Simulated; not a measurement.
**Ligand exchange: C2H9ClSi2 + GeH2(CH3)F → C2H9FSi2 + GeH2(CH3)Cl**

Species: C2H9ClSi2 `C[SiH2][SiH](C)Cl`, singlet; GeH2(CH3)F, singlet; C2H9FSi2 `C[SiH2][SiH](C)F`, singlet; GeH2(CH3)Cl, singlet. The partners trade Cl for F: Si–Cl and Ge–F bonds give way to Si–F and Ge–Cl.

Shapes, held fixed at every level: PBE0-D4/def2-TZVP. Flexible molecules stand in one conformer, not always the lowest. Programs: an electronic-structure code. Electronic energies: no zero-point or thermal term.

Estimate ΔE of this reaction.

The highest level, CCSD(T)/def2-TZVPP, gives ΔE = -44.5 kJ/mol; the levels span -51.4 to -38.7. The column of differences is taken from that level and isn't an error. No measured value is set beside it here. Relativity is left out for Ge. Outer-core shells of Ge are correlated in most correlated rows, in sets that cover them unevenly.

```csv
level,kind,ΔE (kJ/mol),less CCSD(T)/def2-TZVPP
HF/def2-TZVPP,Hartree–Fock,-51.4,-6.9
PBE-D4/def2-TZVPP,GGA,-38.7,+5.8
r2SCAN-D4/def2-TZVPP,meta-GGA,-42.3,+2.2
B3LYP-D4/def2-TZVPP,global hybrid,-43.6,+0.9
wB97X-V/def2-TZVPP,range-separated hybrid,-41.6,+2.9
B2PLYP/def2-TZVPP,double hybrid,-45.2,-0.7
CCSD/def2-TZVPP,coupled cluster or CI,-46.3,-1.8
CCSD(T)/def2-TZVPP,coupled cluster or CI,-44.5,0.0
```

Cost: 27 timed runs behind this (inputs of 8 to 14 atoms) took 1.6 s to 4.3 min of wall time each (median 3.8 s), on 2 to 4 threads of AMD EPYC 7R13 or AMD EPYC 9R45 (where recorded), plus one NVIDIA H100 GPU for 6 of the runs. Some hosts and some GPUs were shared with other jobs. The program was a development build.
